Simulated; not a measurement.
Isolated molecules relaxed with PBE0-D4/def2-TZVP; ΔE leaves out vibrations. CBS: MP2 limit from def2 TZ/QZ plus the TZ coupled-cluster correction, frozen cores. This one scheme is used for every species. Functionals use def2-TZVPP. B3LYP here is the variant with VWN-RPA as its local correlation; programs differ in this. One conformer a species, not always the lowest.

Reaction (hydrogenolysis of a C–N bond): `C[SiH]1N=C1N` + H₂ → `C[SiH]1C=N1` + NH₃

CCSD(T)/CBS gives -3.6 kcal/mol.

(1) Another level gave +0.3 kcal/mol. Which?
A. B3LYP/def2-TZVPP
B. PBE/def2-TZVPP
C. PBE-D4/def2-TZVPP
D. HF/def2-TZVPP

Largest T1 diagnostic among the species: 0.014.

## Answers

(1) B. PBE 0.3, B3LYP -2.2, PBE-D4 1.3, HF/def2-TZVPP -5.9 kcal/mol.

From PBE to PBE0 (25 % exact exchange), in def2-TZVPP and without D4, ΔE moves by −1.1 kcal/mol. In def2-TZVPP, CCSD(T) changes the Hartree–Fock value by +2.2 kcal/mol (the triples alone add +1.0 kcal/mol) and MP2 changes it by +4.6 kcal/mol. The D4 term adds +1.6 kcal/mol with B3LYP and +0.9 kcal/mol with PBE0; it sums over pairs of atoms, weighted by their polarisabilities, and B3LYP, whose exchange is more repulsive, gets the larger term.

CCSD(T)/CBS has its own doubt, a few kJ/mol and more with outer-core shells, so smaller differences from it don't rank the levels.

Wall-clock times of runs on species here (2 to 11 atoms): PBE0-D4/def2-TZVPP single point (4 runs), 0.05 to 2.7 s each; CCSD(T)/def2-TZVPP single point (4 runs), 0.1 s to 2.1 min each. They ran on 2 to 4 threads of various AMD EPYC, Arm Neoverse and Intel Xeon processors (where recorded). Some hosts were shared, and the program was a development build.
